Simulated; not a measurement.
```yaml
crystal:
  periodic: [false, false, false]
  atoms:
    - {symbol: B, position_ang: [-0.098473, -0.169111, 0.000962]}
    - {symbol: C, position_ang: [1.485248, -0.179933, 0.007194]}
    - {symbol: C, position_ang: [-0.891223, 1.201656, -0.024447]}
    - {symbol: N, position_ang: [-0.802138, -1.379189, 0.021692]}
    - {symbol: H, position_ang: [1.932458, -1.186989, -0.006384]}
    - {symbol: H, position_ang: [1.866529, 0.345234, 0.900635]}
    - {symbol: H, position_ang: [1.881073, 0.378083, -0.859069]}
    - {symbol: H, position_ang: [-1.987623, 1.092552, -0.006937]}
    - {symbol: H, position_ang: [-0.624285, 1.781278, -0.925553]}
    - {symbol: H, position_ang: [-0.600227, 1.832419, 0.833688]}
    - {symbol: H, position_ang: [-0.348943, -2.283588, 0.033561]}
    - {symbol: H, position_ang: [-1.812395, -1.432411, 0.024656]}
basis:
  gaussian: {orbitals: def2-mTZVPP}
total_charge: 1
magnetization: {spin_polarized: true, initial_magnetization: 1}
hamiltonian: {xc: {name: B3LYP5}, pseudopotentials: {relativity: scalar}}
scf: {lower_state_search: light}
```

```sh
$ dft run in.yaml --threads 2 --pin off --events-out ev --progress --plain --max-ram 4352MiB
```

Output, abridged:

```
Functional definition: B3LYP5
1160 factors; their error is unknown
mean field evaluation 1: about -4346.1260 eV, gradient 6.2e1 eV
mean field evaluation 2: about -4336.0409 eV, gradient 6.9e1 eV
mean field evaluation 4: about -4360.5093 eV, gradient 2.2e1 eV
mean field evaluation 8: about -4362.9158 eV, gradient 5.2e-1 eV
mean field evaluation 16: about -4362.9111 eV, gradient 3.6e-2 eV
mean field evaluation 32: about -4362.3481 eV, gradient 9.2e0 eV
mean field -4362.91115414 eV, -160.3340276272 hartree, gradient 1.9e-5 eV, S^2 0.759960; 5 other end points of the search recorded, 0 dependent functions left out
reference -4362.91138387 eV, -160.3340360696 hartree; 16, 15 occupied and 105, 106 virtual orbitals, 1160 factors
Total energy: -4362.91138387 eV, -160.3340360696 hartree
Relativity: scalar
```

Hardware: 2 threads of Arm Neoverse V2 on a shared host. Wall time 7 s.
